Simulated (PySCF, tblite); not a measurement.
Isomers of C5H10NP, one GFN2-xTB conformer each. Single-point energies are computed at PBE0/pcSseg-1 (PySCF, gas phase, no added dispersion term), electronic only.

| SMILES | GFN2-xTB relative energy (kcal/mol) |
| --- | --- |
| CC1=CP(N)CC1 | 0.0 |
| CP1(=N)CC=CC1 | 10.3 |

Conformers: `[CH3:1][C:2]1=[CH:3][P:4]([NH2:5])[CH2:6][CH2:7]1` with C3–P4–N5–H -109° and 18°, C2–C3–P4–N5 -110°, C3–P4–C6–C7 20°, P4–C6–C7–C2 -24°, C1–C2–C7–C6 -166°; `[CH3:1][P:2]1(=[NH:3])[CH2:4][CH:5]=[CH:6][CH2:7]1` with C1–P2–C4–C5 80°, P2–C4–C5–C6 20°, C5–C6–C7–P2 -20°, C1–P2–C7–C6 -80°.

Q: What does PBE0/pcSseg-1 give for the same structures?

A: 
```csv
SMILES,PBE0/pcSseg-1 E (Eh),PBE0/pcSseg-1 (kcal/mol),GFN2-xTB (kcal/mol),point group
CC1=CP(N)CC1,-592.17620,0.0,0.0,C1
CP1(=N)CC=CC1,-592.14953,16.7,10.3,Cs
```

Both levels put the same isomer lowest. 

Q: Which frontier levels, dipoles and rotational constants go with these structures?

A: 
| SMILES | HOMO (eV, PBE0/pcSseg-1) | LUMO (eV) | dipole (D) | A, B, C (MHz) |
| --- | --- | --- | --- | --- |
| CC1=CP(N)CC1 | -6.20 | 0.08 | 1.96 | 4260, 1573, 1322 |
| CP1(=N)CC=CC1 | -6.19 | 0.11 | 3.14 | 3615, 1859, 1814 |

Q: What happens when harmonic zero-point energies from GFN2-xTB frequencies are added?

A: 
```
       SMILES  ZPE (kcal/mol)  electronic (kcal/mol)  with ZPE (kcal/mol)
 CC1=CP(N)CC1            88.1                    0.0                  0.0
CP1(=N)CC=CC1            86.0                   16.7                 14.7
```

The zero-point energies span 2.1 kcal/mol. The order is unchanged.

Wall time of the runs with 17 atoms in the input: PBE0/pcSseg-1 NMR shielding in PySCF (2 runs), 25 to 30 s each. They ran on one thread of Arm Neoverse V1. Each time covers all that its run computed. The hosts were shared, so the times are rough.
